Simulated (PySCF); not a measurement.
Spectroscopy problems

How the numbers were obtained: PBE0/pcSseg-1 with gauge-including orbitals, geometry: GFN2-xTB, in PySCF 2.14 (equivalent nuclei averaged, non-relativistic Hamiltonian, isolated molecule, one computed conformer).

Referencing at the same level of theory: TMS for 1H (σ = 31.72 ppm) and 13C (σ = 186.93 ppm). Splittings of carbon signals by F and P are missing where no couplings were computed. Where no couplings were computed, multiplicities follow the n + 1 count of equivalent neighbours, and m marks all less simple cases (inequivalent or close neighbours, rings, F or P nearby). Shifts are as computed. Against solution values, carbons near 30 ppm lie about +3 ppm off and those near 130 ppm about +5 ppm; carbons on Cl a further +6 ppm. Of 1211 compounds with measured shifts, 218 miss one by over three times the rms of a fit or turn the order of signals round; such compounds aren't used in these exercises. Carbons bonded to Cl come out too deshielded.

Q: C₅H₆FNSi. 1H NMR (300 MHz, computed): δ 5.13 (m, 1H), 5.07 (m, 1H), 3.20 (m, 1H), 2.12 (s, 3H). 13C{1H} NMR (computed): δ 118.0 (C), 89.5 (C), 73.8 (C), 9.5 (CH), 4.8 (CH3). Give a structure.

A: `CC#C[C@H](C#N)[SiH2]F`. The formula gives 4 degrees of unsaturation (no ring in the answer). 5 carbon signals for 5 carbons: no two carbons are equivalent. Carbon types of the structure: 3 × C, 1 × CH, 1 × CH3, leaving 2 H on heteroatoms. δC 118.0: nitrile carbon; this is the usual window of a C≡N carbon, which has no attached hydrogen. δC 89.5, 73.8: alkyne carbon; the triple bond shields along its axis, which puts it between sp3 and sp2 carbons. δC 9.5: sp3 CH bonded to Si, α to a nitrile; an electropositive neighbour leaves it electron-rich and shielded. δC 4.8: propargylic methyl carbon; a saturated carbon with 1 carbon neighbour and no heteroatom attached.

The data come from this structure; uniqueness wasn't tested.

Q: C₇H₁₀Si. 1H NMR (500 MHz, computed): δ 6.58 (m, 1H), 6.47 (m, 1H), 6.28 (m, 1H), 5.07 (m, 1H), 2.65 (m, 1H), 2.64 (m, 1H), 2.24 (m, 1H), 1.69 (d, 1H), 1.45 (m, 1H), 1.43 (m, 1H). 13C{1H} NMR (computed): δ 144.5, 144.0, 91.8, 75.5, 29.6, 20.9, 12.5. Identify the compound.

A: SMILES C#C[C@@H]1CC[Si@H]1C=C. Rings plus π bonds: 4 (1 ring in the answer). 7 carbon signals for 7 carbons: no two carbons are equivalent. Carbon types of the structure: 1 × C, 3 × CH, 3 × CH2, leaving 1 H on heteroatoms. δC 144.5: terminal =CH2 carbon; as expected for a trigonal carbon in a double bond. δC 144.0: alkene CH; the olefinic region. δC 91.8: alkyne carbon; sp carbons lie upfield of alkene carbons because the cylindrical π system leaves one tensor component strongly shielded. δC 75.5: terminal alkyne carbon; sp carbons lie upfield of alkene carbons because the cylindrical π system leaves one tensor component strongly shielded.

The data come from this structure; uniqueness wasn't tested.

Q: C₈H₇ClO₃. 1H NMR (300 MHz, computed): δ 8.01 (s, 1H), 3.01 (s, 3H), 2.53 (s, 3H). 13C{1H} NMR (computed): δ 195.6 (C), 165.2 (C), 157.2 (CH), 149.9 (C), 147.3 (C), 134.6 (C), 30.3 (CH3), 14.7 (CH3). Identify the compound.

A: `CC(=O)c1coc(C(=O)Cl)c1C`. Rings plus π bonds: 5 (1 ring in the answer). 8 carbon signals for 8 carbons: no two carbons are equivalent. Carbon types of the structure: 5 × C, 1 × CH, 2 × CH3, which accounts for all hydrogens. δC 195.6: ketone carbonyl carbon; low-lying n→π* states of the double bond to the heteroatom give a large paramagnetic term (-252 ppm). δC 157.2: aromatic CH next to the ring oxygen. δC 149.9, 134.6: substituted aromatic carbon. δC 147.3: substituted aromatic carbon next to the ring oxygen.

This is the structure that produced the data.

Cost: 3 timed runs behind this (PBE0/pcSseg-1 NMR shielding; inputs of 14 to 19 atoms) took 30 to 50 s of wall time each, on one thread of Arm Neoverse N1 or Arm Neoverse V1 (where recorded). Some hosts were shared, so the times are rough.
